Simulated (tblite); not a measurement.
A structure optimised at GFN2-xTB (Å):
```
atom  x, y, z in Å
N1     2.4687   -0.7006    0.4533
C2     1.7679    0.1531   -0.0760
C3     0.3432    0.4504    0.4993
C4    -0.4557   -0.7908    0.6668
C5    -1.5745   -0.6753   -0.0650
C6    -1.5764    0.6474   -0.7265
O7    -0.3971    1.2891   -0.3172
H8     3.4012   -0.9898    0.1952
H9     1.9862    0.8018   -0.9277
H10    0.5841    0.9645    1.4464
H11   -0.1191   -1.6197    1.2597
H12   -2.3713   -1.3876   -0.1682
H13   -2.4414    1.2664   -0.4351
H14   -1.6166    0.5907   -1.8270
```

Charge +1 and doublet state.

Task: Read off the bonds between heavy atoms and their formal orders.

Result: N1–C2 1.22 Å (double); C2–C3 1.57 Å (single); C3–C4 1.49 Å (single); C4–C5 1.34 Å (single); C5–C6 1.48 Å (single); C6–O7 1.40 Å (single); C3–O7 1.38 Å (single). Bonds to hydrogen (Å): N1–H8 1.01; C2–H9 1.09; C3–H10 1.10; C4–H11 1.07; C5–H12 1.07; C6–H13 1.10; C6–H14 1.10. The orders are those of one drawing; other resonance forms can be drawn.

Task: Which species is it?

Result: `[H]/N=C/[C@@H]1[CH+][CH]CO1`, [C5H7NO]+.

Task: What is the point group of this geometry?

Result: C1 (no symmetry element, even within 0.4 Å).

Task: Which rings does it hold?

Result: C3–C4–C5–C6–O7 (5 members, 0.01 Å rms from planarity).

Task: Describe the place of each heavy atom.

Result: N1: nitrogen bonded to C and H; C2: carbon bonded to C, N and H; C3: carbon bonded to 2 C, O and H; C4: carbon bonded to 2 C and H; C5: carbon bonded to 2 C and H; C6: carbon bonded to C, O and 2 H; O7: oxygen bonded to 2 C.

Task: What is the arrangement about O7?

Result: It has 2 neighbours (C6, C3) and is bent (angle 110.1°).

Task: What is the arrangement about C6?

Result: It has 4 neighbours (C5, O7, H13, H14) and is distorted tetrahedral (angles from 105.3° to 113.6°).

These are computed values.

Time and hardware: the GFN2-xTB geometry optimisation behind this (14 atoms in its input) took 0.48 s (wall time) on one thread of Arm Neoverse V2, with a peak memory of 0.18 GiB. The host was shared, so the time is rough.
